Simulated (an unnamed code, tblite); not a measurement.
Species of one formula, C3H9Ga (singlet), each relaxed with PBE0-D4/def2-SVP in the unnamed code.

The xTB rows come from tblite. Correlated methods freeze 12 core orbitals; core or outer-core shells of Ga are correlated, in sets that lack core-valence functions.

Other spin states weren't relaxed.

A: GaH2(nPr) (C3H9Ga)

B: GaMe3 (C₃H₉Ga)

C: GaH2(iPr) (C₃H₉Ga)

Problem. Estimate which lies lowest at each level, and how far above it the others are (kJ/mol).

Solution. 
| level | A | B | C |
| --- | --- | --- | --- |
| GFN1-xTB | 0.0 | 82.3 | 9.6 |
| GFN2-xTB | 0.0 | 28.2 | 8.3 |
| HF/STO-3G | 87.5 | 0.0 | 103.7 |
| HF/def2-SVP | 58.0 | 0.0 | 69.6 |
| HF/def2-TZVP | 66.5 | 0.0 | 78.5 |
| PBE-D4/def2-SVP | 65.9 | 0.0 | 70.7 |
| PBE-D4/def2-TZVP | 81.1 | 0.0 | 85.9 |
| r2SCAN-D4/def2-TZVP | 84.4 | 0.0 | 90.4 |
| B97M-V/def2-TZVP | 66.0 | 0.0 | 72.6 |
| PBE0-D4/def2-SVP | 66.5 | 0.0 | 72.5 |
| PBE0-D4/def2-TZVP | 78.9 | 0.0 | 85.0 |
| ωB97M-V/def2-TZVP | 80.3 | 0.0 | 86.9 |
| B2PLYP/def2-TZVP | 84.8 | 0.0 | 92.3 |
| MP2/def2-SVP | 66.0 | 0.0 | 72.2 |
| MP2/def2-TZVP | 92.5 | 0.0 | 97.9 |
| CCSD/def2-SVP | 59.1 | 0.0 | 66.4 |
| CCSD(T)/def2-SVP | 58.9 | 0.0 | 65.5 |
Point groups (tolerance 0.1 Å): A not assigned, B not assigned, C not assigned. From def2-SVP to def2-TZVP the PBE0 values move by up to 12.6 kJ/mol, so results in the small set are rough.

Time and hardware: timed runs behind this (inputs of 13 atoms), on Intel Xeon Platinum 8488C. Of these: CCSD(T)/def2-SVP single point in the unnamed code (3 runs), 11 to 12 s each on 2 threads. The hosts were shared with other jobs. The unnamed code was a development build.
